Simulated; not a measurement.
Fm26+, configuration [Xe] 4f14 5d6. All-electron calculation, scalar-relativistic Kohn-Sham, r2SCAN, spin-polarised, spherical densities, finite nucleus; open shells are filled with parallel spins first (spin-orbit coupling, left out, can overturn this in heavy ions); meta-GGA in the generalised Kohn-Sham scheme; Fermi nuclear charge, rms radius 5.89 fm (estimated from 0.836 A^(1/3) + 0.57 fm). Program: a radial shooting solver on a logarithmic mesh with Libxc functionals.

Normalised radial functions P(r) = r R(r), r in bohr:

r         4f down    5s up  5d down
0.000973   0.0000   0.2049   0.0000
0.001267   0.0000   0.2363   0.0001
0.00165    0.0000   0.2688   0.0002
0.002148   0.0000   0.3002   0.0004
0.002797   0.0000   0.3270   0.0007
0.003642   0.0000   0.3438   0.0015
0.004743   0.0000   0.3430   0.0029
0.006176   0.0001   0.3149   0.0057
0.008042   0.0003   0.2488   0.0111
0.01047    0.0007   0.1357   0.0213
0.01363    0.0019  -0.0257   0.0404
0.01775    0.0048  -0.2203   0.0744
0.02312    0.0118  -0.4052   0.1319
0.0301     0.0282  -0.5059   0.2223
0.0392     0.0644  -0.4321   0.3493
0.05104    0.1396  -0.1308   0.4986
0.06646    0.2838   0.3260   0.6189
0.08654    0.5318   0.6812   0.6140
0.1127     0.9013   0.5883   0.3745
0.1479     1.3667  -0.0900  -0.1379
0.1926     1.7685  -0.8499  -0.6880
0.2508     1.9302  -0.8990  -0.8795
0.3266     1.7194   0.0532  -0.3999
0.4252     1.2054   1.2539   0.5688
0.5537     0.6333   1.6641   1.3583
0.721      0.2331   1.1431   1.4023
0.9388     0.0543   0.4385   0.8443
1.222      0.0068   0.0867   0.2915
1.592      0.0004   0.0076   0.0516
2.073      0.0000   0.0002   0.0039

4f down: eigenvalue -1237.0 eV, 0 radial nodes, <r> = 0.300 bohr, 90 % of the charge inside 0.458 bohr. 5s up: eigenvalue -1077.7 eV, 4 radial nodes at r = 0.0131, 0.0553, 0.144, 0.323 bohr, <r> = 0.549 bohr, 90 % of the charge inside 0.768 bohr. 5d down: eigenvalue -738.20 eV, 2 radial nodes at r = 0.139, 0.367 bohr, <r> = 0.660 bohr, 90 % of the charge inside 0.935 bohr.

Cost: the run behind this took 0.24 s of wall time on one thread (processor not recorded).
